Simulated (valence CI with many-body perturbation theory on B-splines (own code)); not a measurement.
# E1 transitions of Fr4+

Calculated by configuration interaction combined with many-body perturbation theory (CI+MBPT): five valence electrons over a frozen Dirac-Fock core [Xe] 4f14 5d10, radial functions for each j: 9 s, 9 p, 8 d, 6 f, 3 g, 1 h, with the one-electron correlation potential Σ1 (screened to all orders), the two-electron term Σ2, the three-electron term Σ3, Breit, model QED; selected single and double excitations, second order for the rest, scaled by the run's own slope (own B-spline code, finite nucleus).

No measured spectrum was set against this ion. As an estimate, levels hold to about 250 cm⁻¹ or 0.2 % of their energy and the worst to 1 %, as in measured heavy ions of charge 2 to 7; those with d or f electrons hold less well. Core correlation moves these levels by up to 11000 cm⁻¹, and in measured spectra 5 to 20 % of such shifts remained as error; rates that hang on mixing are uncertain with them. Among the levels kept, up to 590 cm⁻¹ of a level comes from second order outside the variational space, and about a tenth of that is noise between levels of different J, which matters for small intervals.

Lines 201 to 221 of 221 in falling wavelength, among levels below 27.305 eV, chosen from the strongest by gf and those to the six lowest levels. Wavelengths and rates use the calculated energies, so an error of 300 cm⁻¹ moves a line at 58.78 nm by 0.18 % and its rate by three times that or more. Electric multipoles are in the length gauge, E1 and E2 with the static RPA response of the core. Weak lines are less certain than strong ones. Lines between different terms over intervals too small for the method are left out, as are lines whose strength nearly cancels. Where a level lies close to another of its J and parity, the split of strength between their lines is uncertain. The highest levels of a list are the least certain.

Levels are named by their leading jj configuration (3d3/2^4 stands for four electrons in 3d with j = 3/2), which in mixed levels can hold well under half, so a name can repeat and another be missing. Letters in brackets count levels of one name in rising energy.

| λ vac (nm) | Upper | Lower | A (s⁻¹) | log gf | Branch % |
| --- | --- | --- | --- | --- | --- |
| 58.78 | (6s^2 6p1/2 6p3/2 7s) J=3/2 [b] | (6s^2 6p1/2 6p3/2^2) J=3/2 | 8.80e+09 | 0.26 | 68.6 |
| 58.72 | (6s^2 6p1/2 6p3/2 7s) J=3/2 [c] | (6s^2 6p1/2 6p3/2^2) J=5/2 | 6.41e+09 | 0.12 | 42.2 |
| 58.16 | (6s^2 6p1/2 6p3/2 7s) J=1/2 | (6s^2 6p1/2 6p3/2^2) J=3/2 | 1.12e+10 | 0.05 | 79.3 |
| 56.77 | (6s 6p1/2 6p3/2^3) J=5/2 | (6s^2 6p1/2 6p3/2^2) J=3/2 | 4.52e+09 | 0.12 | 27.2 |
| 56.29 | (6s^2 6p1/2 6p3/2 7s) J=3/2 [c] | (6s^2 6p1/2 6p3/2^2) J=3/2 | 9.01e+07 | -1.77 | 0.6 |
| 55.31 | (6s^2 6p1/2 6p3/2 6d3/2) J=5/2 [a] | (6s^2 6p1/2^2 6p3/2) J=3/2 | 3.20e+08 | -1.06 | 75.6 |
| 55.14 | (6s^2 6p1/2 6p3/2 6d3/2) J=3/2 [a] | (6s^2 6p1/2^2 6p3/2) J=3/2 | 8.91e+08 | -0.79 | 62.6 |
| 55.01 | (6s^2 6p1/2 6p3/2 6d3/2) J=1/2 [a] | (6s^2 6p1/2^2 6p3/2) J=3/2 | 4.29e+08 | -1.41 | 61.2 |
| 54.61 | (6s^2 6p1/2 6p3/2 6d5/2) J=3/2 [a] | (6s^2 6p1/2^2 6p3/2) J=3/2 | 2.63e+08 | -1.33 | 33.7 |
| 53.00 | (6s^2 6p1/2 6p3/2 6d5/2) J=5/2 [a] | (6s^2 6p1/2^2 6p3/2) J=3/2 | 7.28e+08 | -0.74 | 34.2 |
| 50.93 | (6s^2 6p1/2 6p3/2 6d3/2) J=5/2 [b] | (6s^2 6p1/2^2 6p3/2) J=3/2 | 1.79e+10 | 0.62 | 87.8 |
| 50.62 | (6s^2 6p1/2 6p3/2 6d5/2) J=1/2 | (6s^2 6p1/2^2 6p3/2) J=3/2 | 3.07e+09 | -0.63 | 85.6 |
| 50.05 | (6s^2 6p1/2 6p3/2 6d5/2) J=3/2 [b] | (6s^2 6p1/2^2 6p3/2) J=3/2 | 3.52e+09 | -0.28 | 74.7 |
| 49.55 | (6s^2 6p1/2 6p3/2 6d3/2) J=3/2 [b] | (6s^2 6p1/2^2 6p3/2) J=3/2 | 1.50e+10 | 0.34 | 98.7 |
| 49.33 | (6s^2 6p1/2 6p3/2 7s) J=3/2 [a] | (6s^2 6p1/2^2 6p3/2) J=3/2 | 1.54e+10 | 0.35 | 86.7 |
| 48.78 | (6s^2 6p1/2 6p3/2 6d3/2) J=1/2 [b] | (6s^2 6p1/2^2 6p3/2) J=3/2 | 2.76e+10 | 0.29 | 99.4 |
| 48.65 | (6s^2 6p1/2 6p3/2 6d5/2) J=5/2 [b] | (6s^2 6p1/2^2 6p3/2) J=3/2 | 6.69e+09 | 0.15 | 35.4 |
| 48.04 | (6s^2 6p1/2 6p3/2 7s) J=5/2 | (6s^2 6p1/2^2 6p3/2) J=3/2 | 3.71e+09 | -0.11 | 69.6 |
| 47.97 | (6s^2 6p1/2 6p3/2 7s) J=3/2 [b] | (6s^2 6p1/2^2 6p3/2) J=3/2 | 3.79e+09 | -0.28 | 29.5 |
| 47.55 | (6s^2 6p1/2 6p3/2 7s) J=1/2 | (6s^2 6p1/2^2 6p3/2) J=3/2 | 1.29e+08 | -2.06 | 0.9 |
| 46.62 | (6s 6p1/2 6p3/2^3) J=5/2 | (6s^2 6p1/2^2 6p3/2) J=3/2 | 1.25e+08 | -1.61 | 0.8 |

How does gf follow from A for the line at 47.97 nm?

gf = 1.4992 × (2J+1)_upper × A / σ², with σ = 208479 cm⁻¹ and 2J+1 = 4: gf = 0.523.

The calculation behind this needed 14 min of wall time on one thread of Intel Xeon at 2.3 GHz. The host was shared with other jobs, which can slow a run.
